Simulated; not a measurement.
The structure below was handed to an optimiser as a first guess. IrH3, multiplicity 1.

```xyz
4

Ir     0.0188    -0.0333     0.0369
H      1.7151    -0.0185    -0.0360
H     -0.8763     1.5045    -0.0148
H     -0.8577    -1.4527     0.0138
```
Charge 0, spin multiplicity 1.

Task: Describe the outcome of relaxing it with B3LYP (VWN5)/def2-TZVP with def2 ECPs, unrestricted as run.

Result: After 8 energy evaluations the energy has fallen by 51.8 kcal/mol and the intended bonds are there, in a shape that is pyramidal, angles summing to 272°. The end point (C3v): minimum.

Final geometry:
```xyz
4

Ir     0.0101     0.0274     0.6594
H      1.2637    -0.0172    -0.2391
H     -0.6316     1.0916    -0.2552
H     -0.6422    -1.1019    -0.1652
```

No other multiplicity that converged ends lower. At the end point <S²> = 0.00. Spin–orbit coupling is left out, which matters for heavy atoms. Bonds are judged by distance (1.2 times the sum of covalent radii, 1.32 for bridging hydrogen, 1.5 where pieces are held stiffly; atoms across a flat four-ring of two O, N, S or halogen bridges, and doubly bridged s-block atoms, are not joined).
